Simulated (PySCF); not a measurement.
Intended: H2Be, singlet, at a GFN2-xTB geometry (such geometries of metal compounds can be far from the true shape), SCAN/aug-cc-pVDZ (PySCF).

Here is a job for PySCF.
```python
from pyscf import gto, scf, dft

mol = gto.M(
    atom='''
Be    0.000000    0.000000    0.000000
H     0.000000    0.000000    1.279391
H    -0.000000   -0.000000   -1.279391
''',
    basis='aug-cc-pvdz',
    charge=0,
    spin=0,
    verbose=3,
)

mf = dft.RKS(mol)
mf.functional = 'scan'
mf.kernel()
```

The log (banner, timings and long lists left out):

```
<class 'pyscf.dft.rks.RKS'> does not have attributes  functional
converged SCF energy = -15.6495386352845
```

Q: What went wrong, and how is it mended?

A: The functional was set on a name that is no attribute, so the default LDA ran. The run ends without an error, but with the wrong result: -15.64954 Eh against -15.88727 Eh for the correct input (149.2 kcal/mol). Signs: functional in use LDA,VWN in place of scan. Mend: mf.xc.
```diff
 mf = dft.RKS(mol)
-mf.functional = 'scan'
+mf.xc = 'scan'
 mf.kernel()
```
